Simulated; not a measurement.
Reactions of `[OH][AlH][SiH2][SeH]`.

Computed with an electronic-structure code on PBE0-D4/def2-TZVP structures; ΔE is electronic, products minus reactants. CBS: MP2 limit from def2 TZ/QZ plus the TZ coupled-cluster correction, frozen cores. This one scheme is used for every species, atoms too. DFT in def2-TZVPP. No spin–orbit coupling; open shells (•) take unrestricted orbitals. Spin–orbit coupling would lower the free atoms: a little for Al, O, Si; clearly for Se. Bonds to Se are less sure, by a few kJ/mol each and by 10 to 20 or more in all where they break to atoms, as the def2 sets lack core-valence functions. Scalar relativity is left out up to krypton. One conformer a species, not always the lowest.

```csv
reaction,ωB97M-V (kJ/mol),r2SCAN-D4 (kJ/mol),MP2/CBS(def2) (kJ/mol)
`[OH][AlH][SiH2][SeH]` + `NCN[SiH3]` → `[OH][AlH][CH2]N[SiH3]` + `N[SiH2][SeH]`,-98,-91,-103
`[OH][AlH][SiH2][SeH]` + H–F → `F[SiH2][SeH]` + `[OH][AlH2]`,-133,-125,-128
`[OH][AlH][SiH2][SeH]` + PH₃ → `[OH][AlH][SiH2]P` + H₂Se,42,38,46
`[OH][AlH][SiH2][SeH]` + `C=C(F)Cl` → `Cl[SiH2][SeH]` + `C=[C](F)[AlH][OH]`,-155,-142,-161
`[OH][AlH][SiH2][SeH]` + `O[SiH](O)[SiH3]` → `O[SiH]([SiH3])[SeH]` + `[OH][AlH][SiH2]O`,32,30,30
`[OH][AlH][SiH2][SeH]` → Al• + 5 H• + O• + Se• + Si•,2682,2698,2732
```

Question: Give the CCSD(T)/CBS values in the same order. (An estimate is asked.)

Answer: Computed: -91, -123, 42, -153, 31, 2711 kJ/mol.

Largest T1 diagnostic: 0.018, for Al•.

Wall times of runs on species here (2 to 13 atoms): PBE0-D4/def2-TZVPP single point (16 runs), 0.15 to 5 s each on 2 to 4 threads; PBE0-D4/def2-TZVP vibrational analysis (13 runs), 1.2 s to 3.2 min each on 2 to 4 threads, plus one NVIDIA H100 GPU for one of the runs. They ran on various AMD EPYC, Arm Neoverse and Intel Xeon processors (where recorded). Some hosts and some GPUs were shared, and the program was a development build.
